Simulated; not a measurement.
The numbers below are computed, except where a source is named.
Mn14+, 11 electrons, occupied as [Ne] 3s1.

Code: a radial shooting solver on a logarithmic mesh with Libxc functionals. Model: scalar-relativistic Kohn-Sham, LDA (Slater exchange, VWN5 correlation), spin-polarised, spherical densities, point nucleus; open shells are filled with parallel spins first.

Energy parts (Ry):
part                       energy
total                 -2135.58640
kinetic                2160.76463
electron-nucleus      -4710.11357
Hartree                 489.06200
exchange-correlation    -75.29946

Orbitals (lengths in bohr, moments of r in powers of bohr; r(90%) holds 90 % of the orbital's charge):
| orbital | occ. | eigenvalue (Ry) | r(90%) |
|---|---|---|---|
| 1s up | 1 | -503.8353 | 0.109 |
| 1s down | 1 | -503.7653 | 0.109 |
| 2s up | 1 | -85.06342 | 0.427 |
| 2s down | 1 | -84.98072 | 0.426 |
| 2p up | 3 | -77.09462 | 0.397 |
| 2p down | 3 | -77.01874 | 0.396 |
| 3s up | 1 | -31.08065 | 1.03 |
| 3s down | 0 | -30.54611 | 1.03 |
| 3p up | 0 | -28.69343 | 1.03 |
| 3p down | 0 | -28.17710 | 1.04 |
| 4s up | 0 | -15.81287 | 1.90 |
| 4s down | 0 | -15.63197 | 1.91 |

The highest occupied level is 3s up at -422.87 eV. The density falls to 0.001 e/bohr^3 at r = 1.50 bohr. Spin moment in Bohr magnetons: 1. For comparison, the ionisation energy in NIST's Atomic Spectra Database is 435.17 eV (semi-empirical). In exact Kohn-Sham theory the highest level is minus the ionisation energy, but local and semilocal functionals leave it too shallow, through self-interaction and a potential that decays too fast; potentials with the right tail come closer.

Time and hardware: the run behind this took 0.13 s (wall time) on one thread (processor not recorded).
